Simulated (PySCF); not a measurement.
PySCF input:

```python
from pyscf import gto, scf, dft

mol = gto.M(
    atom='''
    P    -0.00000000    0.00000000    0.00000000
    H     0.00762312   -0.00624782    1.47869591
    H    -0.00762312    0.00624782   -1.47869591
    H     1.42511328    0.00614516   -0.00732092
    H    -0.71785160    1.23111699    0.00890249
    H    -0.70726169   -1.23726215   -0.00158157
    ''',
    basis='def2-tzvpd',
    charge=0,
    spin=0,
    verbose=4,
)

mf = dft.RKS(mol, xc='bp86').density_fit(auxbasis='def2-universal-jkfit')
mf.grids.level = 3
mf.conv_tol = 1e-9
mf.max_cycle = 100
mf.max_memory = 1500
mf.kernel()
if not mf.converged:
    mf = mf.newton()
    mf.kernel(mf.make_rdm1())
mf.analyze()
```

**Question.** Which total energy does the run end on?

**Answer.** -344.30939 Eh (BP86/def2-TZVPD).
